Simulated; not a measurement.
Problem. The mean radii <r> (bohr) of the occupied orbitals of an atom or ion are listed with their occupations. All-electron calculation, scalar-relativistic Kohn-Sham, BLYP, spin-polarised, spherical densities, finite nucleus; Fermi nuclear charge, rms radius of each element as measured or else 0.836 A^(1/3) + 0.57 fm. Program: a radial shooting solver on a logarithmic mesh with Libxc functionals.

orbital  occ.      <r>
1s down     1  0.01181
1s up       1  0.01181
2s up       1  0.04949
2s down     1  0.04949
2p up       3  0.04748
2p down     3  0.04748
3s up       1   0.1278
3s down     1   0.1277
3p up       3   0.1341
3p down     3   0.1340
3d up       5   0.1225
3d down     5   0.1224
4s up       1   0.2691
4s down     1   0.2692
4p up       3   0.2911
4p down     3   0.2913
4d up       5   0.2961
4d down     5   0.2964
4f up       7   0.2782
4f down     4   0.2786

Name the element and its charge. Open shells, if any, are filled with parallel spins first.

Solution. Z = 101, mendelevium, charge +44: Md44+ in [Kr] 4d10 4f11. The 1s radius gives Z: for a bare nucleus <r> = (2 gamma + 1)/(2Z) with gamma = sqrt(1 - (Z/c)^2), 0.01164 bohr for Z = 101, and screening makes it slightly larger (0.01181 here). The occupations add up to 57, and the charge is Z minus that.

Timing: the run behind this took 0.22 s on one thread (processor not recorded).
